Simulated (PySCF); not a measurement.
**Finite-field polarisability of Po+ (polonium, charge +1)**

[Xe] 4f14 5d10 6s2 6p3, high-spin 4S determinant. Calculation: PySCF 2.14, in def2-QZVPPD with the def2 core potential (60 electrons); scalar relativity through the core potential. Frozen: 5s2 5p6 5d10. Energy changes in a uniform field (μhartree):

```csv
axis,F (au),HF,MP2,CCSD,CCSD(T)
x,0.0028,-98.665,-98.907,-99.144,-99.242
x,0.0056,-394.772,-395.736,-396.685,-397.077
```

(1) Derive α along x at CCSD(T) from the two fields.

(2) And the mean polarisability at each level?

Spin-orbit coupling is strong in this species (close to jj coupling), so the high-spin LS determinant is a model state, not a physical level.

## Answers

(1) With ΔE = −αF²/2 − γF⁴/24, α = −(16 ΔE(F) − ΔE(2F))/(6F²) = 25.31 bohr³.

(2) HF 25.17, MP2 25.23, CCSD 25.29, CCSD(T) 25.31 bohr³.
